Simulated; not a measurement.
## Interaction energy ladder

The pair of Li⁺ (SMILES [Li+], atom 1) and C3H3N (SMILES C=CC#N, atoms 2–8), both closed shells, in one local arrangement (a lower one may exist), relaxed at PBE0-D4/def2-TZVP:

| atom | x (Å) | y (Å) | z (Å) |
| --- | --- | --- | --- |
| Li1 | -0.1491 | -0.1322 | -3.8101 |
| C2 | 0.4935 | -0.2706 | 1.4307 |
| C3 | -0.3718 | 0.3111 | 0.6013 |
| C4 | -0.2733 | 0.1490 | -0.8003 |
| N5 | -0.2145 | 0.0328 | -1.9439 |
| H6 | 1.3069 | -0.8910 | 1.0741 |
| H7 | 0.3985 | -0.1328 | 2.5007 |
| H8 | -1.1902 | 0.9336 | 0.9474 |

Computed with an electronic-structure code (basis: def2-TZVPPD, with def2-QZVPPD for the basis limit); correlated methods freeze the cores. The outer core shell of Li, Na, Mg and K is correlated. B3LYP uses VWN-RPA correlation. Extrapolation: Hartree–Fock as exp(−7.88 √X), correlation as X^−2.97. Interaction energies count from these two fragments, frozen as in the pair, with the counterpoise correction; negative means bound.

Problem. What is the interaction energy by CCSD(T) at an estimated basis limit (MP2 extrapolated from triple and quadruple zeta, plus CCSD(T) − MP2 in triple zeta)? (To be estimated.)

Solution. The calculation gives: -43.58 kcal/mol. Hartree–Fock alone gives -46.66 kcal/mol at the basis limit. It counts from the two fragments frozen as in the pair.

The same quantity by other methods in triple zeta, and each one's difference from that estimate:
```json
{"method": "PBE-D4", "E_int (kcal/mol)": "-45.85", "difference": "-2.27"}
{"method": "revPBE-D4", "E_int (kcal/mol)": "-44.97", "difference": "-1.39"}
{"method": "BLYP-D4", "E_int (kcal/mol)": "-46.49", "difference": "-2.91"}
{"method": "r2SCAN-D4", "E_int (kcal/mol)": "-44.31", "difference": "-0.73"}
{"method": "B97M-V", "E_int (kcal/mol)": "-45.20", "difference": "-1.62"}
{"method": "PBE0-D4", "E_int (kcal/mol)": "-46.25", "difference": "-2.67"}
{"method": "B3LYP-D4", "E_int (kcal/mol)": "-47.00", "difference": "-3.42"}
{"method": "HSE06-D4", "E_int (kcal/mol)": "-46.25", "difference": "-2.67"}
{"method": "wB97X-V", "E_int (kcal/mol)": "-45.29", "difference": "-1.71"}
{"method": "wB97M-V", "E_int (kcal/mol)": "-45.17", "difference": "-1.59"}
{"method": "B2PLYP", "E_int (kcal/mol)": "-45.43", "difference": "-1.84"}
{"method": "HF", "E_int (kcal/mol)": "-46.35", "difference": "-2.77"}
{"method": "MP2", "E_int (kcal/mol)": "-42.57", "difference": "1.01"}
{"method": "CCSD", "E_int (kcal/mol)": "-43.32", "difference": "0.27"}
{"method": "CCSD(T)", "E_int (kcal/mol)": "-42.92", "difference": "0.66"}
```
Differences are method less estimate.

Problem. Which atoms make the shortest contact between the fragments?

Solution. Li1 and N5, 1.87 Å apart.

Basis-set superposition shift (counterpoise-corrected less uncorrected): CCSD(T) 0.38; MP2 0.35; HF 0.03; PBE0-D4 0.06; wB97M-V 0.09 kcal/mol.

The T1 diagnostic stays at or below 0.016. The restricted Hartree–Fock reference is unstable towards an unrestricted one at one or more of these structures.

For scale, one of the runs: CCSD(T)/def2-TZVPPD, 221 basis functions, launched by `dft run in.yaml --threads 4 --pin off --events-out ev --progress --plain --max-ram 9574MiB`. Hardware: 4 CPU threads of an Arm Neoverse V2, shared host. Wall time 45 s; peak host memory 3.7 GiB.
